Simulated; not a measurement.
Consider the formal exchange of groups at a C–C bond: `BCC(F)S` + SiH₄ → `FC([SiH3])S` + `BC`.

Program: an electronic-structure code. Geometries: PBE0-D4/def2-TZVP. ΔE: electronic, gas phase. CBS: MP2 limit from def2 TZ/QZ plus the TZ coupled-cluster correction, frozen cores. This one scheme is used for every species. DFT in def2-TZVPP. B3LYP here is the variant with VWN-RPA as its local correlation; programs differ in this. Each species was taken in one conformer, which may not be the lowest. Close contacts that the SMILES don't draw, and that count in the energies: S···B 2.15 Å in `BCC(F)S`.

| level | ΔE (kJ/mol) | difference from CCSD(T)/CBS |
| --- | --- | --- |
| PBE-D4 | 11.4 | 15.3 |
| r2SCAN-D4 | 3.2 | 7.1 |
| PBE0-D4 | 7.5 | 11.4 |
| B3LYP-D4 | -11.8 | -7.9 |
| ωB97X-V | -3.7 | 0.2 |
| ωB97M-V | -2.8 | 1.1 |
| B2PLYP | -9.7 | -5.8 |
| PBE | 8.6 | 12.5 |
| r2SCAN | 2.6 | 6.5 |
| PBE0 | 5.4 | 9.3 |
| B3LYP | -16.2 | -12.3 |
| HF/def2-TZVPP | -41.1 | -37.2 |
| MP2/def2-TZVPP | 5.9 | 9.8 |
| SCS-MP2/def2-TZVPP | -2.2 | 1.7 |
| CCSD/def2-TZVPP | -6.0 | -2.1 |
| CCSD(T)/def2-TZVPP | 1.4 | 5.3 |
| HF/def2-QZVPP | -42.4 | -38.5 |
| MP2/def2-QZVPP | 2.5 | 6.4 |
| SCS-MP2/def2-QZVPP | -5.8 | -1.9 |
| HF/CBS(def2) | -42.6 | -38.7 |
| MP2/CBS(def2) | 0.6 | 4.5 |
| CCSD/CBS(def2) | -11.3 | -7.4 |
| CCSD(T)/CBS | -3.9 | 0 |

Largest T1 diagnostic among the species: 0.012.

From PBE to PBE0 (25 % exact exchange), in def2-TZVPP and without D4, ΔE moves by −3.3 kJ/mol. The D4 term adds +4.3 kJ/mol with B3LYP and +2.1 kJ/mol with PBE0; it sums over pairs of atoms, weighted by their polarisabilities, and B3LYP, whose exchange is more repulsive, gets the larger term. In def2-TZVPP, CCSD(T) changes the Hartree–Fock value by +42.6 kJ/mol (the triples alone add +7.4 kJ/mol) and MP2 changes it by +47.1 kJ/mol.

CCSD(T)/CBS has its own doubt, a few kJ/mol and more with outer-core shells, so smaller differences from it don't rank the levels.

Wall-clock times of runs on species here (5 to 11 atoms): PBE-D4/def2-TZVPP single point (4 runs), 0.6 to 3.2 s each on 2 to 4 threads; r2SCAN-D4/def2-TZVPP single point (4 runs), 1.2 to 6 s each on 2 to 4 threads; CCSD(T)/def2-QZVPP single point (2 runs), 6.5 to 12 s each on 2 threads, plus one NVIDIA H100 GPU for one of the runs; CCSD(T)/def2-TZVPP single point (4 runs), 1 s to 2.6 min each on 2 to 4 threads. The processor was Arm Neoverse V1 (where recorded). Some hosts and some GPUs were shared, so the times are rough. The program was a development build.
